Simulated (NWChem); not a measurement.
```tsv
	SMILES	formula	geometry optimised at
A	[SiH3][GeH]([Cl])[Cl]	GeSiH4Cl2	PBE-D3(BJ)/def2-SVP
B	NB(C=C)F	C2H5BFN	B3LYP/6-31G* (spherical d)
C	C(/F)(C#N)=C\C#C	C5H2FN	PBE-D3(BJ)/def2-SVP
D	FC1=COC1	C3H3FO	B3LYP/6-31G* (spherical d)
```

Question: Rank by dipole moment, lowest first, as NWChem gives it at revPBE/6-31G*. Flexible species stand in one conformer each, which need not be the lowest.

Answer: D (0.51 D), B (2.13 D), A (2.78 D), C (3.04 D)
